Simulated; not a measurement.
Reactions of CH$_{9}$AlSi$_{2}$, SMILES `[SiH3][CH2][AlH][SiH3]`.

Program: an electronic-structure code. Geometries: PBE0-D4/def2-TZVP. ΔE: electronic, gas phase. CCSD(T)/CBS adds triple-zeta CCSD(T) − MP2 to the extrapolated MP2 energy (def2 sets, frozen cores). This one scheme is used for every species. Functionals use def2-TZVPP. Elements past krypton have def2 core potentials. For Br, Sn outer-core shells are correlated without core-valence functions, which leaves a few kJ/mol of doubt a bond. Scalar relativity is left out up to krypton. One conformer a species, not always the lowest.

```
                                                                                      reaction  B2PLYP (eV)  r2SCAN-D4 (eV)  CCSD(T)/CBS(def2) (eV)
                                `[SiH3][CH2][AlH][SiH3]` + HBr → `[SiH3][CH2][AlH][Br]` + SiH₄        -1.84           -1.79                   -1.81
`[SiH3][CH2][AlH][SiH3]` + `[OH][Sn][O][SiH3]` → `[SiH3][O][Sn][O][SiH3]` + `[CH3][AlH][SiH3]`        -1.03           -0.96                   -1.00
                        `[SiH3][CH2][AlH][SiH3]` + `CCBS` → `CCBS[SiH3]` + `[AlH2][CH2][SiH3]`        -0.49           -0.45                   -0.49
            `[SiH3][CH2][AlH][SiH3]` + `NC[SiH2]O` → `NC([SiH3])[SiH2]O` + `[AlH2][CH2][SiH3]`         0.16            0.17                    0.14
                  `[SiH3][CH2][AlH][SiH3]` + `O=C(O)O` → `O=C(O)O[SiH3]` + `[AlH2][CH2][SiH3]`        -0.84           -0.73                   -0.81
                               `[SiH3][CH2][AlH][SiH3]` + H–F → `F[SiH3]` + `[CH3][AlH][SiH3]`        -1.35           -1.26                   -1.21
                    `[SiH3][CH2][AlH][SiH3]` + `NC(O)O` → `OC(O)N[SiH3]` + `[AlH2][CH2][SiH3]`        -0.39           -0.30                   -0.35
```

Largest T1 diagnostic: 0.016, for `[OH][Sn][O][SiH3]`.

Wall-clock times of runs on species here (2 to 14 atoms): PBE0-D4/def2-TZVPP single point (18 runs), 0.15 to 8 s each on 2 to 4 threads, plus one NVIDIA H100 GPU for one of the runs; PBE0-D4/def2-TZVP vibrational analysis (14 runs), 1.2 s to 4.3 min each on 2 to 4 threads, plus one NVIDIA H100 GPU for one of the runs. They ran on various AMD EPYC, Arm Neoverse and Intel Xeon processors (where recorded). Some hosts and some GPUs were shared, so the times are rough. The program was a development build.
